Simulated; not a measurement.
Program: an electronic-structure code. Geometries: PBE0-D4/def2-TZVP. ΔE: electronic, gas phase. CBS: MP2 limit from def2 TZ/QZ plus the TZ coupled-cluster correction, frozen cores. This one scheme is used for every species. DFT in def2-TZVPP. One conformer a species, not always the lowest.

Consider the ligand exchange at the Si–C bond: `O=C1OC1[SiH3]` + `NBO` → `OBN[SiH3]` + `O=C1CO1`.

| level | ΔE (kcal/mol) | difference from CCSD(T)/CBS |
| --- | --- | --- |
| LDA (SPW92) | -10.0 | 2.2 |
| PBE-D4 | -9.8 | 2.4 |
| PBE0-D4 | -11.1 | 1.1 |
| B2PLYP | -12.1 | 0.1 |
| revPBE | -9.3 | 2.9 |
| PBE0 | -10.9 | 1.3 |
| MP2/def2-TZVPP | -12.7 | -0.5 |
| SCS-MP2/def2-TZVPP | -13.1 | -0.9 |
| HF/def2-QZVPP | -15.0 | -2.8 |
| MP2/def2-QZVPP | -12.6 | -0.4 |
| CCSD(T)/CBS | -12.2 | 0 |

Largest T1 diagnostic among the species: 0.017.

In def2-TZVPP, CCSD(T) changes the Hartree–Fock value by +2.5 kcal/mol (the triples alone add +0.5 kcal/mol) and MP2 changes it by +2.1 kcal/mol. From r2SCAN to r2SCAN0 (25 % exact exchange), in def2-TZVPP and without D4, ΔE moves by −0.8 kcal/mol. Leaving LDA and LC-ωPBE aside and taking each functional with its dispersion term where it has one, the values, not all of them listed here, spread over 3.4 kcal/mol, from BHLYP-D4 to PBE-D4.

CCSD(T)/CBS has its own doubt, a few kJ/mol and more with outer-core shells, so smaller differences from it don't rank the levels.

Wall times of runs on species here (6 to 10 atoms): PBE-D4/def2-TZVPP single point (4 runs), 1.1 to 3.5 s each; PBE0-D4/def2-TZVP vibrational analysis (4 runs), 37 s to 3 min each. They ran on 2 threads of various Arm Neoverse and Intel Xeon processors (where recorded). Some hosts were shared, so the times are rough. The program was a development build.
